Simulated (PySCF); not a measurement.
## One molecule, a ladder of functionals, a line

Molecule: SMILES [GeH2]1[C@H](S)C[CH2]1, C3H8GeS.

Molfile (atoms numbered from 1):
```
C3H8GeS
     RDKit          3D

 13 13  0  0  0  0  0  0  0  0999 V2000
    1.4258   -0.6587    1.5287 S   0  0  0  0  0  0  0  0  0  0  0  0
    0.6443   -0.6451   -0.1051 C   0  0  2  0  0  0  0  0  0  0  0  0
    0.4031    0.7695   -0.6865 C   0  0  0  0  0  0  0  0  0  0  0  0
   -0.9513    1.1677   -0.0603 C   0  0  0  0  0  0  0  0  0  0  0  0
   -1.3320   -0.7569    0.1596 Ge  0  0  0  0  0  4  0  0  0  0  0  0
    2.6025   -0.0891    1.1719 H   0  0  0  0  0  0  0  0  0  0  0  0
    1.1436   -1.3552   -0.7787 H   0  0  0  0  0  0  0  0  0  0  0  0
    0.2936    0.6778   -1.7809 H   0  0  0  0  0  0  0  0  0  0  0  0
    1.2292    1.4785   -0.5038 H   0  0  0  0  0  0  0  0  0  0  0  0
   -1.6057    1.8031   -0.6715 H   0  0  0  0  0  0  0  0  0  0  0  0
   -0.8219    1.6263    0.9308 H   0  0  0  0  0  0  0  0  0  0  0  0
   -2.0514   -1.4150   -1.0339 H   0  0  0  0  0  0  0  0  0  0  0  0
   -1.8640   -1.3120    1.4927 H   0  0  0  0  0  0  0  0  0  0  0  0
  1  2  1  0
  2  3  1  0
  3  4  1  0
  4  5  1  0
  5  2  1  0
  1  6  1  0
  2  7  1  6
  3  8  1  0
  3  9  1  0
  4 10  1  0
  4 11  1  0
  5 12  1  0
  5 13  1  0
M  END
```

GIAO shieldings (ppm, equivalent atoms averaged) in PySCF 2.14.0 with density-fitted response routines on the PBE0-D3(BJ)/def2-SVP geometry, basis pcSseg-1, gas phase, non-relativistic:

| functional | exact exchange (%) | σ(C3) | σ(C2) | σ(C4) | σ(Ge5) |
| --- | --- | --- | --- | --- | --- |
| BLYP | 0 | 132.1 | 134.9 | 156.5 | 1352.5 |
| BP86 | 0 | 137.9 | 141.6 | 162.0 | 1366.6 |
| PBE | 0 | 138.4 | 142.5 | 162.9 | 1375.3 |
| B3LYP | 20 | 138.3 | 142.7 | 162.6 | 1399.5 |
| PBE0 | 25 | 145.4 | 151.3 | 169.6 | 1432.6 |
| mPW1PW91 | 25 | 144.5 | 150.2 | 168.4 | 1425.1 |
| HF | 100 | 157.3 | 167.2 | 181.2 | 1584.5 |

**Question.** Fit each shielding as a line in the percentage of exact exchange.

**Answer.** σ(C3) = 136.8 + 0.21 x (rms 2.7 ppm); σ(C2) = 140.5 + 0.28 x (rms 3.2 ppm); σ(C4) = 161.1 + 0.21 x (rms 2.6 ppm); σ(Ge5) = 1365.9 + 2.20 x (rms 8.7 ppm). The functionals also differ in their semilocal parts, which the line can't hold; Hartree–Fock has no correlation at all.

**Question.** What does the line predict for BHandHLYP (50 %), and what does the run give?

**Answer.** σ(C3): 147.3 predicted, 145.9 computed; σ(C2): 154.5 predicted, 152.4 computed; σ(C4): 171.6 predicted, 170.1 computed; σ(Ge5): 1475.9 predicted, 1469.8 computed ppm.

Timing: 8 timed runs behind this (inputs of 13 atoms) took 7.5 to 20 s of wall time each (median 16 s), on one thread of Arm Neoverse V1 or Arm Neoverse V2. Among them: HF/pcSseg-1 NMR shielding, 7.5 s; B3LYP/pcSseg-1 NMR shielding, 14 s; BHandHLYP/pcSseg-1 NMR shielding, 16 s; mPW1PW91/pcSseg-1 NMR shielding, 16 s; PBE/pcSseg-1 NMR shielding, 19 s; BP86/pcSseg-1 NMR shielding, 20 s. The times give a sense of scale, and aren't a controlled comparison. The hosts were shared with other jobs.
